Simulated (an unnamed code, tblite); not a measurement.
Cost and result up the ladder for `CN(C)c1ccc(-c2ncccn2)nc1` (27 atoms). The state is a singlet with charge 0. Geometry: PBE-D4/def2-SVP.

The unnamed code on 6 threads of Intel Xeon 6975P-C on a shared host; xTB runs through tblite. Times are rough, summed over both states, and most runs start from the orbitals of an earlier one. PBE0-D4/def2-SVP serves as the yardstick here, not as an exact answer. The other state is a doublet.

The xTB rows come from tblite. HOMO above LUMO, or a gap near zero within one spin, warns that the state may not be the lowest or that an electron is smeared out.

Raw xTB energies of ions are shifted by several eV.

```tsv
level	functions	wall time
GFN2-xTB	72	-
GFN1-xTB	84	-
PBE-D4/def2-SVP	270	6.7 s
PBE0-D4/def2-SVP	270	10 s
```

Problem. Estimate what each level gives for the vertical IE (eV).

Solution. 
| level | vertical IE (eV) | difference from PBE0-D4/def2-SVP (eV) | remarks |
| --- | --- | --- | --- |
| GFN2-xTB | 11.79 | 4.61 | – |
| GFN1-xTB | 12.71 | 5.54 | – |
| PBE-D4/def2-SVP | 7.00 | -0.18 | gap within one spin near zero (+1 doublet) |
| PBE0-D4/def2-SVP | 7.18 | 0.00 | – |
